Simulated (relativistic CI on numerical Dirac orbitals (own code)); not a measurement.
## Th⁵⁵⁺: computed level list

Computed by Dirac-Coulomb-Breit CI, separate exchange-only KLI orbitals for each configuration, a model potential for QED, unscaled Slater integrals (own radial code, finite nucleus).

CI space (outside the closed core [Ar] 3d10): 4s²4p⁵, 4s4p⁶, 4s²4p⁴4d, 4s²4p⁴4f, 4s4p⁵4d, 4s4p⁵4f, 4s²4p³4d4f, 4p⁶4d, 4s4p⁴4d², 4p⁶4f, 4s4p⁴4f², 4p⁵4d², 4p⁴4d³, 4p⁴4d²4f. Double excitations out of closed p, d and f shells are left out; levels of such configurations are missing from the list, as are those of other unlisted configurations, and high levels can miss mixing partners.

The lowest level is 4s²4p⁵ ²P°3/2, with 100 % of that term; Hund's rules for 4s²4p⁵ give ²P° with J = 3/2, in agreement.

```tsv
No.	Configuration	Term	J	E (eV)	%	Next component (%)	Landé g	jj configuration (%)
1	4s²4p⁵	²P°	3/2	0.000	100		1.326	4p3/2^3 (100)
2	4s²4p⁴4d	⁴D	3/2	205.278	34	33 ²D	1.182	4p3/2^2 4d3/2 (99)
3	4s²4p⁴4d	⁴D	5/2	209.537	37	24 ²F	1.175	4p3/2^2 4d3/2 (97)
4	4s²4p⁴4d	⁴P	1/2	209.876	50	27 ²P	1.717	4p3/2^2 4d3/2 (98)
5	4s²4p⁴4d	²F	7/2	211.937	36	29 ⁴F	1.107	4p3/2^2 4d3/2 (99)
6	4s²4p⁴4d	²D	3/2	224.260	65	18 ⁴F	0.831	4p3/2^2 4d3/2 (98)
7	4s²4p⁴4d	²F	7/2	261.726	48	42 ⁴D	1.248	4p3/2^2 4d5/2 (99)
8	4s²4p⁴4d	⁴F	9/2	263.411	68	32 ²G	1.255	4p3/2^2 4d5/2 (100)
9	4s²4p⁴4d	²P	1/2	268.112	58	22 ²S	1.187	4p3/2^2 4d5/2 (97)
10	4s²4p⁵	²P°	1/2	269.046	99		0.654	4p1/2 4p3/2^4 (99)
11	4s²4p⁴4d	²D	5/2	281.023	54	22 ⁴P	1.209	4p3/2^2 4d5/2 (99)
12	4s²4p⁴4d	²P	3/2	288.723	40	33 ²D	1.201	4p3/2^2 4d5/2 (97)
13	4s²4p⁴4d	²D	5/2	293.624	57	17 ⁴D	1.179	4p3/2^2 4d5/2 (95)
14	4s4p⁶	²S	1/2	418.891	86	6 4s²4p⁴4d ⁴P	1.996	4s (86)
15	4s²4p⁴4d	⁴D	1/2	467.312	80	15 ²P	0.184	4p1/2 4p3/2^3 4d3/2 (98)
16	4s²4p⁴4d	⁴F	3/2	474.069	33	32 ⁴D	0.931	4p1/2 4p3/2^3 4d3/2 (97)
17	4s²4p⁴4d	⁴F	5/2	478.892	48	37 ²F	0.981	4p1/2 4p3/2^3 4d3/2 (99)
18	4s²4p⁴4d	²G	7/2	480.437	59	25 ²F	1.001	4p1/2 4p3/2^3 4d3/2 (99)
19	4s²4p⁴4d	²D	5/2	503.056	48	27 ²F	1.130	4p1/2 4p3/2^3 4d3/2 (98)
20	4s²4p⁴4d	²P	3/2	504.088	43	26 ²D	1.222	4p1/2 4p3/2^3 4d3/2 (96)
21	4s²4p⁴4d	²S	1/2	505.315	33	30 ²P	1.763	4p1/2 4p3/2^3 4d3/2 (89)
22	4s²4p⁴4f	²F°	5/2	516.531	42	40 ⁴F°	0.992	4p3/2^2 4f5/2 (98)
23	4s²4p⁴4f	²D°	3/2	519.243	38	36 ⁴D°	0.862	4p3/2^2 4f5/2 (97)
24	4s²4p⁴4f	⁴F°	7/2	521.241	41	23 ²G°	1.109	4p3/2^2 4f5/2 (88)
25	4s²4p⁴4f	⁴D°	1/2	522.595	66	33 ²P°	0.217	4p3/2^2 4f5/2 (98)
26	4s²4p⁴4f	²G°	9/2	524.454	35	30 ⁴G°	1.075	4p3/2^2 4f5/2 (99)
27	4s²4p⁴4d	⁴D	7/2	526.606	45	38 ⁴F	1.300	4p1/2 4p3/2^3 4d5/2 (99)
28	4s²4p⁴4d	²P	3/2	531.545	50	20 ⁴P	1.292	4p1/2 4p3/2^3 4d5/2 (99)
29	4s²4p⁴4d	²F	5/2	534.469	46	21 ⁴P	1.133	4p1/2 4p3/2^3 4d5/2 (99)
30	4s²4p⁴4d	²G	9/2	535.244	68	32 ⁴F	1.174	4p1/2 4p3/2^3 4d5/2 (99)
31	4s²4p⁴4f	²F°	5/2	535.264	55	20 ⁴D°	0.950	4p3/2^2 4f5/2 (83)
32	4s²4p⁴4f	²G°	9/2	536.244	49	40 ⁴F°	1.190	4p3/2^2 4f7/2 (98)
33	4s²4p⁴4d	²D	5/2	538.186	53	29 ⁴P	1.257	4p1/2 4p3/2^3 4d5/2 (99)
34	4s²4p⁴4f	⁴G°	11/2	538.218	67	33 ²H°	1.206	4p3/2^2 4f7/2 (100)
35	4s²4p⁴4f	²D°	3/2	541.864	47	31 ²P°	1.035	4p3/2^2 4f7/2 (98)
36	4s²4p⁴4d	²F	7/2	543.759	74	14 ⁴F	1.145	4p1/2 4p3/2^3 4d5/2 (99)
37	4s²4p⁴4f	²F°	7/2	546.308	61	18 ²G°	1.111	4p3/2^2 4f7/2 (89)
38	4s²4p⁴4f	²D°	5/2	549.771	46	34 ²F°	1.041	4p3/2^2 4f7/2 (83)
39	4s²4p⁴4f	²F°	7/2	554.380	60	19 ⁴D°	1.146	4p3/2^2 4f7/2 (99)
40	4s²4p⁴4d	²D	3/2	565.188	64	15 ²P	0.873	4p1/2 4p3/2^3 4d5/2 (94)
41	4s²4p⁴4d	²P	1/2	571.308	65	30 ²S	1.105	4p1/2 4p3/2^3 4d5/2 (94)
42	4s4p⁵4d	⁴P°	1/2	624.408	90	8 ⁴D°	2.403	4s 4p3/2^3 4d3/2 (99)
43	4s4p⁵4d	⁴P°	3/2	631.905	56	34 ⁴D°	1.453	4s 4p3/2^3 4d3/2 (96)
44	4s4p⁵4d	⁴D°	5/2	637.546	43	26 ⁴F°	1.235	4s 4p3/2^3 4d3/2 (97)
45	4s4p⁵4d	⁴F°	7/2	638.448	47	42 ²F°	1.205	4s 4p3/2^3 4d3/2 (97)
```

Energies count from the lowest computed level; ° marks odd parity. Filled j subshells are mostly left out of the jj labels.

The mean weight of the leading LS term, summed over parents, in these 45 levels is 55 %, and that of the leading jj configuration (from the same eigenvectors) 96 %, so jj coupling describes them better and the LS labels are nominal.

At this charge energies of transitions that change n are usually good to better than 1 %, and those within a shell (Δn = 0) to a few per cent.

LS names give the leading component of a level, which can be under half, so a name can repeat, a term be missing and a line seem to break the LS rules.

Timing: the run behind this took 1.2 s of wall time on one thread of Intel Xeon 6975P-C (Granite Rapids). The host was shared, so the time is rough.
